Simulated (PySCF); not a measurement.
# Radial density of Po⁵⁸⁺ (polonium, charge +58)

r2SCAN0, [Ar] 3d8, high-spin 3F determinant. Computed with PySCF 2.14 in an even-tempered Gaussian basis (16 s from 16 bohr⁻², ratio 2.5; 10 p from 20 bohr⁻², ratio 2.5; 7 d from 20 bohr⁻², ratio 2.5; 4 f from 81 bohr⁻², ratio 2.7; 3 g from 120 bohr⁻², ratio 2.7), with no relativity, point nucleus.

```json
{"r (bohr)": "0.000332", "4πr²ρ (e/bohr)": "0.5560", "4πr²(ρα − ρβ)": "0.0000"}
{"r (bohr)": "0.000558", "4πr²ρ (e/bohr)": "1.514", "4πr²(ρα − ρβ)": "0.0000"}
{"r (bohr)": "0.000939", "4πr²ρ (e/bohr)": "4.019", "4πr²(ρα − ρβ)": "0.0000"}
{"r (bohr)": "0.00158", "4πr²ρ (e/bohr)": "10.21", "4πr²(ρα − ρβ)": "-0.0001"}
{"r (bohr)": "0.00266", "4πr²ρ (e/bohr)": "24.11", "4πr²(ρα − ρβ)": "-0.0002"}
{"r (bohr)": "0.00447", "4πr²ρ (e/bohr)": "50.38", "4πr²(ρα − ρβ)": "-0.0005"}
{"r (bohr)": "0.00752", "4πr²ρ (e/bohr)": "86.04", "4πr²(ρα − ρβ)": "-0.0006"}
{"r (bohr)": "0.0126", "4πr²ρ (e/bohr)": "107.7", "4πr²(ρα − ρβ)": "0.0030"}
{"r (bohr)": "0.0213", "4πr²ρ (e/bohr)": "99.21", "4πr²(ρα − ρβ)": "0.0601"}
{"r (bohr)": "0.0358", "4πr²ρ (e/bohr)": "118.3", "4πr²(ρα − ρβ)": "0.6624"}
{"r (bohr)": "0.0602", "4πr²ρ (e/bohr)": "143.2", "4πr²(ρα − ρβ)": "4.3271"}
{"r (bohr)": "0.101", "4πr²ρ (e/bohr)": "104.5", "4πr²(ρα − ρβ)": "12.9051"}
{"r (bohr)": "0.170", "4πr²ρ (e/bohr)": "103.6", "4πr²(ρα − ρβ)": "11.0584"}
{"r (bohr)": "0.286", "4πr²ρ (e/bohr)": "15.15", "4πr²(ρα − ρβ)": "1.2382"}
{"r (bohr)": "0.482", "4πr²ρ (e/bohr)": "0.1146", "4πr²(ρα − ρβ)": "0.0081"}
```

A non-relativistic calculation at this Z misses sizeable relativistic shifts. Spin-orbit coupling is strong in this species (close to jj coupling), so the high-spin LS determinant is a model state, not a physical level.
